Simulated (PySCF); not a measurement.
CHO (SMILES [CH-]=O), charge -1, singlet, at the fixed geometry in the input, which was not relaxed for the anion.

Here is a job for PySCF.
```python
from pyscf import gto, scf, mp

mol = gto.M(
    atom='''
O     0.00000000    0.31146300    1.00926000
C     0.00000000    0.31146300   -0.21085500
H     0.00000000   -0.62292700   -0.79840500
''',
    basis='cc-pvtz',
    charge=-1,
    verbose=4,
    max_memory=1800,
)

mf = scf.RHF(mol)
mf.kernel()

pt = mp.MP2(mf, frozen=2)
pt.kernel()
print('E(MP2) = %.10f' % pt.e_tot)
```

### Question
What is the computed number of basis functions (MP2/cc-pVTZ in PySCF)?

### Answer
74

### Question
Predict the total energy from MP2/cc-pVTZ.

### Answer
-113.6324 Eh

### Question
What is the computed SCF-reference HOMO-LUMO gap (MP2/cc-pVTZ)?

### Answer
10.63 eV. The LUMO lies above zero, so it is unbound and its energy is set by the basis. cc-pVTZ has no diffuse functions; adding them would lower the LUMO and shrink this gap strongly.

### Question
Predict the nuclear repulsion energy at this geometry.

### Answer
25.7751 Eh
